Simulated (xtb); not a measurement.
O2Zr (SMILES [O]=[Zr]=[O]), singlet, at a GFN2-xTB geometry (such geometries of metal compounds can be far from the true shape).

Here is a job for xtb.
```
$ xtb mol.xyz --gfn 2 --grad --json

# file mol.xyz
3

Zr    -0.14735518    -0.16294999    -0.21094306
O      1.44787434     0.60647650    -0.38052480
O     -0.71109845     0.20827346     1.43524010
```

Q: What does this run give for the dipole moment, partial charges in atom order, total energy, HOMO-LUMO gap?

A: 
dipole moment: 9.82 D
partial charges in atom order: Zr1 0.99, O2 -0.49, O3 -0.49
total energy: -9.610512 Ha
HOMO-LUMO gap: 2.07 eV
